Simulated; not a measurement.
Spin states of [InBr2]+ ([Br][In+][Br]). Each multiplicity (1, 3) was relaxed separately from this start (or a copy with other small noise):

```xyz
3

In     0.0054    -0.0152     0.0055
Br    -0.1823     2.0037    -1.5385
Br     0.1769    -1.9885     1.5330
```

Charge 1. Energies are electronic, without zero-point terms. Only these multiplicities were tried. The multiplicity alone is fixed; the spatial state is the one that the search reached.

Question: Give the order of the spin states from PBE/def2-TZVP with def2 ECPs (unrestricted).

Answer: Singlet < triplet. The singlet lies lowest; the triplet follows 49.2 kcal/mol above it.

| state | ΔE (kcal/mol) | <S²> | point group | bonding | Hessian |
|---|---|---|---|---|---|
| singlet | 0.0 | 0.00 | D∞h | same bonds, linear | minimum |
| triplet | 49.2 | 2.00 | D∞h | same bonds, linear | not proven a minimum (small imaginary modes left: 28i, 28i cm⁻¹) |

- singlet: distances In1–Br2 2.368 Å, In1–Br3 2.368 Å; angles at In1 180°.
- triplet: distances In1–Br2 2.707 Å, In1–Br3 2.707 Å; angles at In1 180°.

Spin–orbit coupling is left out, which matters for heavy atoms.
